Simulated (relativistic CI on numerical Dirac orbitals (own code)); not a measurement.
**Calculated levels, Cl6+**

Method of calculation: Dirac-Coulomb-Breit CI, orbitals from a KLI potential per configuration, model QED (radiative potential, 1s self-energy scaled to tabulated hydrogen-like ionisation energies), valence Slater integrals scaled by 0.9, configuration energies shifted to the measured levels that pair with them (semi-empirical) (own radial code, finite nucleus).

Configuration list (outside the closed core [Ne]): 3s, 3p, 3d, 4s, 4p, 4d, 5s, 5d, 5f, 4f, 5p, 5g. Levels of other configurations are missing.

The lowest level is 3s 2S_1/2, with 100 % of that term; Hund's rules for 3s give 2S with J = 1/2, in agreement.

```csv
No.,Configuration,Term,J,E (eV),%,Next component (%),Landé g
1,3s,2S,1/2,0.0000,100,,2.002
2,3p,2P°,1/2,15.2521,100,,0.666
3,3p,2P°,3/2,15.4826,100,,1.334
4,3d,2D,3/2,35.9774,100,,0.799
5,3d,2D,5/2,35.9836,100,,1.200
6,4s,2S,1/2,57.5290,100,,2.002
7,4p,2P°,1/2,63.1330,100,,0.666
8,4p,2P°,3/2,63.2170,100,,1.334
9,4d,2D,3/2,70.5657,100,,0.799
10,4d,2D,5/2,70.5685,100,,1.200
11,4f‡,2F°,5/2,72.6216,100,,0.857
12,4f‡,2F°,7/2,72.6237,100,,1.143
13,5s,2S,1/2,80.3017,100,,2.002
14,5p‡,2P°,1/2,82.8984,100,,0.666
15,5p‡,2P°,3/2,82.9385,100,,1.334
16,5d,2D,3/2,86.4916,100,,0.799
17,5d,2D,5/2,86.4933,100,,1.200
18,5f,2F°,5/2,87.4584,100,,0.857
19,5f,2F°,7/2,87.4594,100,,1.143
20,5g‡,2G,7/2,87.6816,100,,0.889
21,5g‡,2G,9/2,87.6823,100,,1.111
```

Energies count from the lowest computed level; ° marks odd parity. ‡ marks configurations that were not tied to measured data.

The mean weight of the leading LS term, summed over parents, in these 21 levels is 100 %, and that of the leading jj configuration (from the same eigenvectors) 100 %.

Configurations whose levels could be paired with our table of measured levels were shifted onto them, all but the ground configuration, by the median error of their levels; single terms can still be off by 1,000 to 2,000 cm⁻¹ or more, and rates follow the energies as ν³ (E1, M1) or ν⁵ (E2). The others borrow a shift and can be off by several thousand cm⁻¹ or more. 14 of the 14 excited levels that our extract of the measured tables holds in this range could be paired (the sources list more); they are missed by 7 cm⁻¹ on average and 15 at most, after the shifts were fitted to these levels, and levels without a partner can miss by more.

Timing: the run behind this took 0.39 s (wall time) on one thread of Intel Xeon 6975P-C (Granite Rapids). The host was shared, so the time is rough.
